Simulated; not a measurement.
Initial-state core-level shifts of the astatine ion At+ when its valence configuration changes from [Hg] 6p4. Calculated with a radial shooting solver on a logarithmic mesh with Libxc functionals: scalar-relativistic Kohn-Sham, PBE, spin-polarised, spherical densities, finite nucleus; open shells are filled with parallel spins first (spin-orbit coupling, left out, can overturn this in heavy ions); Fermi nuclear charge, rms radius 5.5391 fm. Shifts are changes of the shell-averaged eigenvalues in eV (positive: less bound); the change of the density at the nucleus, which sets a Mossbauer isomer shift, is in e/bohr^3, on a base of 3.807e+06.

valence,3s,4p,5s,5p,density at nucleus
[Xe] 4f14 5d10 6s1.5 6p4.5,-0.902,-0.902,-0.886,-0.873,-237.3
[Xe] 4f14 5d9 6s1.5 6p5.5,-8.014,-7.816,-7.108,-6.672,-138.0
[Xe] 4f13 5d10 6s2 6p5,-27.352,-22.491,-11.365,-9.633,+397.6
[Xe] 4f14 5d8 6s2 6p6,-14.310,-13.890,-12.421,-11.553,+229.6
[Xe] 4f14 5d10 6s1 6p5,-1.795,-1.795,-1.762,-1.737,-477.5
[Xe] 4f14 5d10 6p6,-3.582,-3.580,-3.510,-3.458,-970.6
[Xe] 4f13 5d9 6s2 6p6,-34.665,-29.558,-17.637,-15.463,+516.5
[Xe] 4f14 5d9 6s2 6p5,-7.141,-6.945,-6.257,-5.837,+113.3

Timing: 9 timed runs behind this took 0.36 to 0.4 s of wall time each (median 0.39 s), on one thread of Arm Neoverse N1. The hosts were shared with other jobs.
